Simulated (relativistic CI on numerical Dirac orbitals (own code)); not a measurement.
What each ingredient does to the levels of Ts LVIII

Base calculation: Dirac-Coulomb-Breit CI, separate exchange-only KLI orbitals for each configuration, QED by a radiative potential, unscaled Slater integrals.

Configurations in the expansion (outside the closed core [Kr]): 4d¹⁰4f¹⁴, 4d¹⁰4f¹³5s, 4d¹⁰4f¹²5s², 4d¹⁰4f¹³5p, 4d¹⁰4f¹²5s5p, 4d⁹4f¹⁴5s, 4d⁹4f¹³5s², 4d¹⁰4f¹³5d, 4d¹⁰4f¹²5s5d, 4d¹⁰4f¹²5p², 4d⁹4f¹³5s5p, 4d⁹4f¹⁴5p, 4d¹⁰4f¹³5f, 4d¹⁰4f¹²5p5d, 4d⁸4f¹⁴5s², 4d¹⁰4f¹³6s. Levels of other configurations are missing.

The lowest level and the first level of each name with at least 55 % of one term (blank where a level has no safe partner in the second run):

| Level | Base (eV) | Shift (eV) |
| --- | --- | --- |
| 4d¹⁰4f¹⁴ ¹S0 | 0.000 | 0.000 |
| 4d¹⁰4f¹³5s ³F°4 | 447.471 | +0.113 |
| 4d¹⁰4f¹³5s ³F°2 | 495.919 | +0.214 |
| 4d¹⁰4f¹³5p ³D3 | 572.150 |  |
| 4d¹⁰4f¹³5p ³G3 | 620.766 |  |
| 4d¹⁰4f¹²5s² ³H6 | 907.543 | +1.557 |
| 4d¹⁰4f¹²5s² ³F4 | 909.798 | +1.707 |
| 4d¹⁰4f¹²5s² ³H5 | 954.938 | +1.552 |
| 4d¹⁰4f¹³5p ³G5 | 957.035 |  |
| 4d¹⁰4f¹²5s² ³F3 | 958.757 | +1.714 |
| 4d¹⁰4f¹³5p ³F4 | 961.923 |  |
| 4d¹⁰4f¹²5s² ³P2 | 966.598 | +1.955 |
| 4d¹⁰4f¹²5s² ¹I6 | 967.913 | +1.635 |
| 4d¹⁰4f¹²5s² ³P1 | 971.924 | +2.118 |

At this charge energies of transitions that change n are usually good to better than 1 %, and those within a shell (Δn = 0) to a few per cent.

**Question.** One thing was changed in a second run, which moved the levels as shown. Which?
A. Breit term removed
B. only the first 3 configurations
C. QED terms removed

**Answer.** B. Only the first 3 configurations. With fewer configurations the levels that remain lose their mixing partners.

LS names give the leading component of a level, which can be under half, so a name can repeat, a term be missing and a line seem to break the LS rules.

Of two timed runs behind this, the shorter needed 0.16 s of wall time and the longer 1.5 s, on one thread (processor not recorded).
